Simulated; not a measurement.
Reactions of `[SiH3]C#CS`.

Program: an electronic-structure code. Geometries: PBE0-D4/def2-TZVP. ΔE: electronic, gas phase. CCSD(T)/CBS is the MP2 limit (def2-TZVPP, def2-QZVPP) plus CCSD(T) − MP2 in def2-TZVPP, frozen cores. This one scheme is used for every species. For Br, Mg outer-core shells are correlated without core-valence functions, which leaves a few kJ/mol of doubt a bond. Scalar relativity is left out up to krypton. One conformer a species, not always the lowest.

Q: Order these by ΔE at CCSD(T)/CBS, lowest first. (Estimate.)
A. `[SiH3]C#CS` + `[OH][Mg][OH]` → `[OH][Mg][O][SiH3]` + `C#CS`
B. `[SiH3]C#CS` + `[OH][AlH2]` → `[OH][AlH][C]#CS` + SiH₄
C. `[SiH3]C#CS` → `C#CS` + `[SiH2]`
D. `[SiH3]C#CS` → `C1=CS[SiH2]1`
E. `[SiH3]C#CS` + H–F → `FC#CS` + SiH₄
F. `[SiH3]C#CS` + CH₃OH → `COC#C[SiH3]` + H₂S
G. `[SiH3]C#CS` + `CCF` → `CC(F)[SiH3]` + `C#CS`
H. `[SiH3]C#CS` + `O[Si]Br` → `[SiH3]O[Si]Br` + `C#CS`

A: D (-129.5 kJ/mol), A (-83.1 kJ/mol), H (-57.5 kJ/mol), B (-36.3 kJ/mol), F (+35.8 kJ/mol), G (+66.3 kJ/mol), E (+194.6 kJ/mol), C (+276.9 kJ/mol).

Largest T1 diagnostic: 0.014, for `[OH][AlH][C]#CS`.

Wall-clock times of runs on species here (2 to 11 atoms): PBE0-D4/def2-TZVPP single point (18 runs), 0.15 to 9.6 s each; PBE0-D4/def2-TZVP vibrational analysis (18 runs), 0.9 s to 3.2 min each. They ran on 2 to 4 threads of Arm Neoverse V1 or Arm Neoverse V2 (where recorded). Some hosts were shared, and the program was a development build.
